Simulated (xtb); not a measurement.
xtb was given this input, for trimethylborane in a triplet state (its ground state is a singlet):
```
$ xtb mol.xyz --gfn 2 --uhf 2 --etemp 3000 --json

# file mol.xyz
13

B      0.05650358     0.39417268     0.34215853
C      1.41954857    -0.13518450    -0.48372115
H      1.23896787    -1.03247355    -1.07187377
H      2.08937162    -0.36474791     0.33933365
H      1.85126810     0.63004949    -1.11693327
C     -0.56583753    -0.64972355     1.37286759
H     -0.79811715    -1.61888125     0.91410609
H     -1.49285218    -0.28887489     1.82201511
H      0.10206547    -0.85538698     2.21126460
C     -0.85670585     0.67333727    -1.03925510
H     -1.79304235     1.01427906    -0.60819344
H     -1.02816575    -0.22719148    -1.62518173
H     -0.43404466     1.44178876    -1.67467795
```

**Question.** What does this run give for the dipole moment, partial charges in atom order, total energy (a free energy at this electronic temperature)?

**Answer.** 
```
Item                                                                                                                                                                              Value
-----------------------------------------------------------  --------------------------------------------------------------------------------------------------------------------------
dipole moment                                                                                                                                                                    1.00 D
partial charges in atom order                                B1 0.12, C2 -0.13, H3 0.03, H4 0.05, H5 0.04, C6 -0.16, H7 0.01, H8 0.02, H9 0.02, C10 -0.13, H11 0.05, H12 0.03, H13 0.04
total energy (a free energy at this electronic temperature)                                                                                                               -24.114633 Ry
```
